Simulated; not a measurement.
`C=C[CH2][GeH]([F])[F]` + CH₃OH → `C[O][GeH]([F])[F]` + `C=CC` at 600 K and 1 bar (ligand exchange at a Ge–C bond).

Computed with an electronic-structure code on PBE0-D4/def2-TZVP structures; ΔE is electronic, products minus reactants. CBS: MP2 limit from def2 TZ/QZ plus the TZ coupled-cluster correction, frozen cores. This one scheme is used for every species. For Ge outer-core shells are correlated without core-valence functions, which leaves a few kJ/mol of doubt a bond. Scalar relativity is left out up to krypton. Each species was taken in one conformer, which may not be the lowest.

```
                species  CCSD(T)/CBS energy (Eh)  H − E (kJ/mol)  S (J/(mol·K))
`C=C[CH2][GeH]([F])[F]`              -2393.53011           288.6          483.8
                  CH₃OH               -115.61712           163.6          277.3
    `C[O][GeH]([F])[F]`              -2391.41847           202.4          438.0
                 `C=CC`               -117.74610           248.6          323.1
```

H − E and S are ideal-gas, rigid-rotor, harmonic terms from PBE0-D4/def2-TZVP, for one conformer and one mirror image of each species. 1 Eh = 2625.50 kJ/mol, R = 8.31446 J/(mol·K).

Q: By hand: ΔE, ΔH, ΔS and ΔG.

A: ΔE = (-2391.41847) + (-117.74610) − (-2393.53011) − (-115.61712) = -0.01734 Eh = -45.5 kJ/mol. Δ(H − E) = 202.4 + 248.6 − 288.6 − 163.6 = -1.2, so ΔH = -46.7 kJ/mol. ΔS = 438.0 + 323.1 − 483.8 − 277.3 = 0.0 J/(mol·K). ΔG = -46.7 − 600 × (0.0)/1000 = -46.7 kJ/mol.

Q: By hand: the equilibrium constant, and the temperature at which ΔG would vanish if ΔH and ΔS stayed fixed.

A: log₁₀ K = −ΔG/(RT ln 10) = 4.1. With ΔH or ΔS at zero there is no such temperature.

The number of gas molecules stays the same, so ΔS is small and ΔH decides. A doubt of 5 kJ/mol in ΔE shifts log₁₀ K by 0.4 here. Other conformers and mirror images would add mixing entropy, several J/(mol·K) or more a flexible species. Modes under 60 cm⁻¹, often nearly free rotors, make the harmonic entropy too high. These are equilibria of isolated gas molecules and say nothing of rates. Largest T1 diagnostic: 0.012 (customary marks: 0.02 for closed shells, 0.045 for open ones).

ΔS is within the doubt of such terms, so its sign, and with it that verdict, could turn.

Wall-clock times of runs on species here (6 to 12 atoms): PBE0-D4/def2-TZVP relaxation (4 runs), 6 to 52 s each on 2 to 4 threads, plus one NVIDIA H100 GPU for one of the runs; PBE0-D4/def2-TZVP vibrational analysis (4 runs), 29 s to 3.4 min each on 2 to 4 threads, plus one NVIDIA H100 GPU for one of the runs. The processor was Arm Neoverse N1 (where recorded). Some hosts and some GPUs were shared, and the program was a development build.
